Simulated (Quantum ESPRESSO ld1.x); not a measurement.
Values are calculated unless marked as measured or tabulated.
Q: The mean radii <r> (bohr) of the occupied orbitals of an atom or ion are listed with their occupations. Level of theory: Dirac Kohn-Sham, PBE, spin-unpolarised, spherical densities, point nucleus (ld1.x of Quantum ESPRESSO 7.5).

orbital  occ.      <r>
1s1/2       2  0.01320
2s1/2       2  0.05462
2p1/2       2  0.04412
2p3/2       4  0.05464
3s1/2       2   0.1424
3p1/2       2   0.1336
3p3/2       4   0.1525
3d3/2       4   0.1313
3d5/2       6   0.1369
4s1/2       2   0.3089
4p1/2       2   0.3069
4p3/2       4   0.3440
4d3/2       4   0.3398
4d5/2       6   0.3508
4f5/2       6   0.3380
4f7/2       8   0.3433
5s1/2       2   0.6399
5p1/2       2   0.6643
5p3/2       4   0.7439
5d3/2       4   0.8288
5d5/2       6   0.8570
6s1/2       2    1.422
6p1/2       2    1.598
6p3/2       4    1.861
7s1/2       2    4.143
5f5/2       6    1.432

Name the element and its charge. Open shells, if any, fill j = l - 1/2 first.

A: Z = 94, plutonium, charge 0: Pu in [Rn] 5f6 7s2. The 1s radius gives Z: for a bare nucleus <r> = (2 gamma + 1)/(2Z) with gamma = sqrt(1 - (Z/c)^2), 0.01306 bohr for Z = 94, and screening makes it slightly larger (0.01320 here). The occupations add up to 94, and the charge is Z minus that.

Time and hardware: the calculation behind this took 2.1 s (wall time) on one thread (processor not recorded).
